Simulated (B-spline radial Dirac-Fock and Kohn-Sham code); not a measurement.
## What relativity does to the binding energies of Po⁷⁵⁺

System: Po⁷⁵⁺, [He] 2s2 2p5.

Both columns are ΔSCF binding energies of the configuration average from a radial finite-basis atomic code: non-relativistic Hartree-Fock with a point nucleus, and Dirac-Fock with a finite nucleus and the Coulomb interaction alone, averaged over the two j levels with weights 2j+1.

```csv
shell,Hartree-Fock (eV),Dirac-Fock (eV),shift (eV),shift (%)
1s,91110.4,101515.6,+10405.21,+11.42
2s,21136.8,24200.8,+3064.02,+14.50
2p,20753.0,21961.6,+1208.58,+5.82
```

Relativity binds 1s, 2s, 2p more strongly, among those listed most of all 2s in relative terms.

Values without a named source are computed, but for edge energies of neutral atoms, which are taken from tables.
